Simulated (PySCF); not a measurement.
Th⁷¹⁺: ionisation energy

Th⁷¹⁺ [Ar] 3d1 (2D) → Th⁷²⁺ [Ar] (1S), as a difference of total energies. Calculation: PySCF 2.14, in an even-tempered Gaussian basis (17 s from 23 bohr⁻², ratio 2.5; 13 p from 30 bohr⁻², ratio 2.5; 7 d from 30 bohr⁻², ratio 2.5; 4 f from 100 bohr⁻², ratio 2.7; 3 g from 150 bohr⁻², ratio 2.7); the spin-free X2C one-electron Hamiltonian (Gaussian nucleus). Correlated levels: outer shells: [Ne] frozen; virtual orbitals above 40 to 60 times the deepest correlated orbital energy dropped. The calculations carry no spin-orbit coupling.

```csv
method,ionisation energy (eV)
UHF,8611.7
LDA,8611.3
PBE,8613.8
PBE0,8613.6
r2SCAN,8614.8
M06-2X,8614.8
BP86,8614.8
MP2 (outer shells),8611.4
SCS-MP2 (outer shells),8611.4
```

A first-order spin-orbit estimate (lowest level to lowest level, LS coupling) adds 114.2 eV.

Breit and QED terms and the two-electron picture change are absent.

First order in ζ underestimates the shift of j = l − 1/2 levels at high Z.

For comparison: 8720 ± 60 eV (theoretical estimate listed by NIST; NIST Atomic Spectra Database, ionization energies).
